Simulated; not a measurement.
Values are calculated unless marked as measured or tabulated.
The uranium ion U58+, 34 electrons, occupied as [Ar] 3d10 4s2 4p4. Code: a radial shooting solver on a logarithmic mesh with Libxc functionals. Model: scalar-relativistic Kohn-Sham, r2SCAN, spin-polarised, spherical densities, finite nucleus; open shells are filled with parallel spins first (spin-orbit coupling, left out, can overturn this in heavy ions); meta-GGA in the generalised Kohn-Sham scheme; Fermi nuclear charge, rms radius 5.8571 fm.

Normalised radial functions P(r) = r R(r), r in bohr:

r          3d up  4p down
0.001585  0.0004   0.0268
0.002015  0.0007   0.0392
0.002562  0.0013   0.0573
0.00323   0.0024   0.0822
0.004107  0.0045   0.1188
0.005179  0.0082   0.1683
0.006584  0.0153   0.2385
0.00837   0.0284   0.3325
0.01056   0.0512   0.4487
0.01342   0.0928   0.5934
0.01692   0.1620   0.7469
0.02151   0.2815   0.8936
0.02735   0.4737   0.9796
0.03449   0.7533   0.9384
0.04384   1.1569   0.6910
0.05574   1.6653   0.1930
0.07029   2.1941  -0.4701
0.08936   2.6468  -1.1221
0.1127    2.8233  -1.3705
0.1433    2.5966  -0.9049
0.1821    1.9758   0.2669
0.2297    1.2126   1.5304
0.292     0.5490   2.1730
0.3712    0.1719   1.8061
0.4681    0.0357   0.9657
0.595     0.0039   0.3039
0.7504    0.0002   0.0556
0.954     0.0000   0.0046

3d up: eigenvalue -6805.5 eV, 0 radial nodes, <r> = 0.135 bohr, 90 % of the charge inside 0.207 bohr. 4p down: eigenvalue -3798.4 eV, 2 radial nodes at r = 0.0599, 0.174 bohr, <r> = 0.302 bohr, 90 % of the charge inside 0.430 bohr.

Timing: the calculation behind this needed 0.14 s (wall time) on one thread (processor not recorded).
